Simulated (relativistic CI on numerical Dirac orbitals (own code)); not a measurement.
# Mt⁴⁺ (6d5) in a crystal field

Calculated by Dirac-Coulomb-Breit CI, orbitals from a KLI potential per configuration, QED by a radiative potential, valence Slater integrals scaled by 0.7, one configuration in a parametric crystal field (own radial code).

Field parameters in Wybourne normalisation: D3d B²₀ = −7Dσ, B⁴₀ = −14Dq − 21Dτ, B⁴₃ = −14√(10/7) Dq; D4h B²₀ = −7Ds, B⁴₀ = 21(Dq − Dt), B⁴₄ = 21√(5/14) Dq; Oh B⁴₀ = 21Dq, B⁴₄ = √(5/14) B⁴₀; Td as Oh with Dq negative (B⁴₀ = 21Dq, B⁴₄ = √(5/14) B⁴₀). The field is a parameter set, without covalency.

S and J are read from ⟨S²⟩ = S(S + 1) and ⟨J²⟩ = J(J + 1) of each level; they are not fictitious spins.

D3d, 10Dq = 26450, Dσ = -720, Dτ = -190 cm⁻¹, the lowest 10 levels:

```
E (cm⁻¹)  Degeneracy  Irrep     S     J
     0.0           2     Γ4  0.85  3.67
   14072           2     Γ4  1.09  3.97
   15527           2  Γ5+Γ6  1.22  3.84
   18646           2     Γ4  1.22  3.51
   18787           2  Γ5+Γ6  1.14  3.52
   26126           2     Γ4  1.71  3.35
   27980           2  Γ5+Γ6  1.45  3.42
   28842           2     Γ4  1.44  3.38
   30508           2     Γ4  1.39  3.56
   31384           2  Γ5+Γ6  1.12  4.57
```

Principal g values of the ground doublet: 1.99, 2.20, 2.20.

Oh, 10Dq = 37550 cm⁻¹, the lowest 16 levels:

```tsv
E (cm⁻¹)	Degeneracy	Irrep	S	J
0.0	2	Γ7	0.70	3.98
14798	4	Γ8	0.68	4.22
28518	4	Γ8	1.38	3.54
36554	2	Γ7	1.57	3.58
38018	4	Γ8	1.45	3.44
39959	2	Γ6	1.44	3.36
41624	4	Γ8	1.04	4.51
42233	2	Γ7	1.11	3.97
43093	4	Γ8	1.18	4.01
43211	2	Γ6	1.37	3.52
44546	4	Γ8	1.09	3.69
45616	2	Γ7	0.64	4.74
47960	2	Γ6	0.62	4.44
49778	4	Γ8	0.66	3.80
55137	2	Γ7	1.14	3.98
55145	4	Γ8	1.14	4.04
```

Principal g values of the ground doublet: 2.13, 2.13, 2.13.

D4h, 10Dq = 25400, Ds = 2450, Dt = 880 cm⁻¹, the lowest 10 levels:

```json
{"E (cm⁻¹)": "0.0", "Degeneracy": "2", "Irrep": "Γ7", "S": "0.99", "J": "3.41"}
{"E (cm⁻¹)": "7820", "Degeneracy": "2", "Irrep": "Γ6", "S": "1.44", "J": "3.30"}
{"E (cm⁻¹)": "13549", "Degeneracy": "2", "Irrep": "Γ7", "S": "1.38", "J": "3.57"}
{"E (cm⁻¹)": "17750", "Degeneracy": "2", "Irrep": "Γ6", "S": "1.13", "J": "3.73"}
{"E (cm⁻¹)": "18122", "Degeneracy": "2", "Irrep": "Γ7", "S": "1.42", "J": "3.29"}
{"E (cm⁻¹)": "20125", "Degeneracy": "2", "Irrep": "Γ7", "S": "1.57", "J": "3.33"}
{"E (cm⁻¹)": "20327", "Degeneracy": "2", "Irrep": "Γ6", "S": "1.24", "J": "3.89"}
{"E (cm⁻¹)": "23022", "Degeneracy": "2", "Irrep": "Γ6", "S": "1.25", "J": "4.15"}
{"E (cm⁻¹)": "24416", "Degeneracy": "2", "Irrep": "Γ7", "S": "1.00", "J": "4.22"}
{"E (cm⁻¹)": "24870", "Degeneracy": "2", "Irrep": "Γ7", "S": "1.09", "J": "4.43"}
```

Principal g values of the ground doublet: 1.92, 2.33, 2.33.

Td, 10Dq = -19500 cm⁻¹, the lowest 10 levels:

```json
{"E (cm⁻¹)": "0.0", "Degeneracy": "4", "Irrep": "Γ8", "S": "1.07", "J": "3.31"}
{"E (cm⁻¹)": "5922", "Degeneracy": "2", "Irrep": "Γ7", "S": "1.42", "J": "3.55"}
{"E (cm⁻¹)": "16208", "Degeneracy": "4", "Irrep": "Γ8", "S": "1.80", "J": "2.97"}
{"E (cm⁻¹)": "20105", "Degeneracy": "2", "Irrep": "Γ7", "S": "1.48", "J": "3.90"}
{"E (cm⁻¹)": "20413", "Degeneracy": "2", "Irrep": "Γ6", "S": "1.40", "J": "3.28"}
{"E (cm⁻¹)": "21668", "Degeneracy": "4", "Irrep": "Γ8", "S": "1.32", "J": "3.70"}
{"E (cm⁻¹)": "23681", "Degeneracy": "4", "Irrep": "Γ8", "S": "1.17", "J": "4.08"}
{"E (cm⁻¹)": "23843", "Degeneracy": "2", "Irrep": "Γ7", "S": "1.52", "J": "3.12"}
{"E (cm⁻¹)": "24332", "Degeneracy": "2", "Irrep": "Γ6", "S": "0.91", "J": "5.14"}
{"E (cm⁻¹)": "26793", "Degeneracy": "4", "Irrep": "Γ8", "S": "1.26", "J": "4.38"}
```

Td, 10Dq = -19400 cm⁻¹, the lowest 16 levels:

| E (cm⁻¹) | Degeneracy | Irrep | S | J |
| --- | --- | --- | --- | --- |
| 0.0 | 4 | Γ8 | 1.07 | 3.31 |
| 5890 | 2 | Γ7 | 1.42 | 3.54 |
| 16147 | 4 | Γ8 | 1.80 | 2.97 |
| 20049 | 2 | Γ7 | 1.48 | 3.90 |
| 20377 | 2 | Γ6 | 1.40 | 3.28 |
| 21633 | 4 | Γ8 | 1.32 | 3.70 |
| 23632 | 4 | Γ8 | 1.17 | 4.09 |
| 23797 | 2 | Γ7 | 1.52 | 3.12 |
| 24285 | 2 | Γ6 | 0.91 | 5.14 |
| 26739 | 4 | Γ8 | 1.25 | 4.38 |
| 27372 | 4 | Γ8 | 1.18 | 4.24 |
| 28230 | 2 | Γ6 | 1.28 | 4.26 |
| 29019 | 2 | Γ7 | 0.93 | 3.88 |
| 29422 | 2 | Γ7 | 1.11 | 3.75 |
| 31156 | 4 | Γ8 | 1.06 | 3.86 |
| 32474 | 4 | Γ8 | 1.03 | 4.34 |

Levels of this model without a field, named by their leading LS term (the scale mimics covalency, so terms lie below those of the real free ion): 6S_5/2 0, 6S_5/2 12519, 4G_7/2 20224, 4D_3/2 20841, 4G_11/2 21660, 4G_9/2 23809, 4D_5/2 24703, 4P_1/2 25859 cm⁻¹.
